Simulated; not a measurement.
Exchange energies: the exact (Fock) value of the Kohn-Sham orbitals and density-functional approximations, in hartree. Species: Fe3+ [Ar] 3d5; Og [Rn] 5f14 6d10 7s2 7p6; Eu [Xe] 4f7 6s2. Calculated with a radial shooting solver on a logarithmic mesh with Libxc functionals: non-relativistic Kohn-Sham, exchange-only B88, spin-polarised, spherical densities, point nucleus. Every spin shell is full or empty, so the densities are truly spherical. Functionals are evaluated on that one density, not self-consistently.

| functional | Fe3+ | Og | Eu |
|---|---|---|---|
| exact | -53.6200 | -645.709 | -230.254 |
| LDA | -50.126 | -624.91 | -220.59 |
| revPBE | -53.534 | -643.78 | -229.97 |
| RPBE | -53.586 | -643.94 | -230.07 |
| OPTX | -53.917 | -660.48 | -234.14 |
| AM05 | -50.490 | -625.77 | -221.19 |
| SOGGA | -52.049 | -635.54 | -225.88 |
| B86b | -53.672 | -645.28 | -230.60 |
| EV93 | -53.886 | -641.61 | -229.63 |
| APBE | -53.898 | -646.59 | -231.25 |
| TPSS | -53.668 | -642.23 | -229.75 |
| SCAN | -53.773 | -645.15 | -230.76 |
| r2SCAN | -53.632 | -643.77 | -230.16 |
| TASK | -52.190 | -635.35 | -225.67 |

Run times: 3 timed runs behind this took 0.42 to 1.1 s of wall time each, on one thread (processor not recorded).
